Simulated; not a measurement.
Results of a calculation; reference values are marked as such.
Isoelectronic series with 91 electrons, each ion in its NIST ground configuration. Code: a radial shooting solver on a logarithmic mesh with Libxc functionals. Model: Dirac Kohn-Sham, LDA (Slater exchange, Perdew-Wang correlation), spin-unpolarised, spherical densities, point nucleus; open shells fill j = l - 1/2 first. Total energies (hartree) and mean radii <r> (bohr) (* marks an orbital that is empty in some or all of the ions):

| ion | configuration | E (hartree) | 5f5/2 | 6d3/2* | 7s1/2* |
|---|---|---|---|---|---|
| Pa | [Rn] 5f2 6d1 7s2 | -27288.2582 | 1.604 | 3.234 | 4.125 |
| Np2+ | [Rn] 5f5 | -28864.4335 | 1.446 | 2.743 | 3.503 |
| Am4+ | [Rn] 5f5 | -30503.0616 | 1.178 | 2.190 | 2.881 |
| Bk6+ | [Rn] 5f5 | -32205.6586 | 1.034 | 1.886 | 2.499 |
| Es8+ | [Rn] 5f5 | -33974.6501 | 0.9353 | 1.681 | 2.228 |
| Md10+ | [Rn] 5f5 | -35812.8527 | 0.8599 | 1.527 | 2.021 |
| Lr12+ | [Rn] 5f5 | -37723.5036 | 0.7993 | 1.405 | 1.855 |
| Db14+ | [Rn] 5f5 | -39710.3281 | 0.7488 | 1.306 | 1.718 |
| Bh16+ | [Rn] 5f5 | -41777.6359 | 0.7058 | 1.222 | 1.602 |
| Mt18+ | [Rn] 5f5 | -43930.4501 | 0.6684 | 1.150 | 1.501 |

5f5/2 drops below 6d3/2 between Pa and Np2+. 5f5/2 drops below 7s1/2 between Pa and Np2+. 6d3/2 drops below 7s1/2 between Np2+ and Am4+.

Cost: 10 timed runs behind this needed 0.26 to 5.3 s of wall time each (median 0.28 s), on one thread of Arm Neoverse N1. The hosts were shared with other jobs, which can slow a run.
